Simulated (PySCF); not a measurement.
Frontier orbitals and the lowest excitations

Compound: N-methylpyrrolidin-2-one, C5H9NO.
Geometry (GFN2-xTB, Å), atoms numbered from 1 in this order:
```xyz
16
C5H9NO angstrom
C      2.1082   -0.0310    0.3099
N      0.6826   -0.0609    0.1487
C      0.0022    0.8558   -0.7335
C     -1.4142    0.2772   -0.8293
C     -1.5681   -0.5147    0.4681
C     -0.1391   -0.8518    0.8712
O      0.2145   -1.6660    1.6940
H      2.4378    0.9372    0.6976
H      2.6044   -0.2187   -0.6454
H      2.3760   -0.8137    1.0181
H      0.0007    1.8680   -0.3056
H      0.5068    0.8963   -1.7032
H     -1.4800   -0.3947   -1.6855
H     -2.1678    1.0537   -0.9435
H     -2.0055    0.0897    1.2652
H     -2.1659   -1.4174    0.3615
```

Computed, not measured: TDDFT CAM-B3LYP/def2-SVPD, vertical, gas phase, core orbitals frozen in the response in PySCF.

Kohn–Sham orbitals with the atoms that hold most of them (Löwdin shares over 4%, at most four atoms; ? is withheld):

```json
{"orbital": "LUMO+2", "ε (eV)": "2.00", "atoms": "C6 25%, O7 18%, H15 12%, C5 11%"}
{"orbital": "LUMO+1", "ε (eV)": "1.68", "atoms": "C1 17%, C4 13%, H14 12%, H8 10%"}
{"orbital": "LUMO", "ε (eV)": "1.11", "atoms": "?"}
{"orbital": "HOMO", "ε (eV)": "-8.35", "atoms": "?"}
{"orbital": "HOMO-1", "ε (eV)": "-8.64", "atoms": "O7 64%, C6 10%, C5 9%, N2 8%"}
{"orbital": "HOMO-2", "ε (eV)": "-11.01", "atoms": "O7 20%, C5 17%, C4 15%, H13 9%"}
{"orbital": "HOMO-3", "ε (eV)": "-11.67", "atoms": "C4 24%, C3 23%, C5 17%, C1 7%"}
```

Give the leading atoms of the HOMO.

N2 (bonded to 3 C) 40%; O7 (bonded to C) 26%; C6 (bonded to C, N and O) 7%; C3 (bonded to C, N and 2 H) 7%. By element: nitrogen 40%, oxygen 26%, carbon 14% or more.

Give the leading atoms of the LUMO.

C3 (bonded to C, N and 2 H) 17%; C1 (bonded to N and 3 H) 13%; C4 (bonded to 2 C and 2 H) 11%; H12 (bonded to C) 9%. By element: carbon 40% or more, hydrogen 9% or more.

The HOMO–LUMO gap is 9.46 eV. Where does the response calculation put the lowest singlet, and from which orbitals?

S1 is at 5.90 eV (f = 0.0006), 3.55 eV below the gap, made of HOMO-1→LUMO+2 (60%), HOMO-1→LUMO+3 (18%). Its leading pair isn't HOMO and LUMO; the energies of that pair differ by 10.64 eV. 

One configuration dominates each of S2, S5 and S7. Which, and how do the shares of the two leading atoms of either orbital change from the occupied to the empty one?

- S2 (6.50 eV, f 0.024), HOMO→LUMO (89%): N2 40% → at most 9%, O7 26% → at most 9%, C3 7% → 17%, C1 at most 7% → 13%
- S5 (7.47 eV, f 0.0093), HOMO→LUMO+1 (81%): N2 40% → at most 10%, O7 26% → at most 10%, C1 at most 7% → 17%, C4 at most 7% → 13%
- S7 (7.93 eV, f 0.0039), HOMO-1→LUMO+1 (78%): O7 64% → at most 10%, C6 10% → at most 10%, C1 at most 8% → 17%, C4 at most 8% → 13%

Time: 35 s wall, 31 s CPU. Hardware: x86-64 server, one thread (shared host).

One conformer stands for the species.
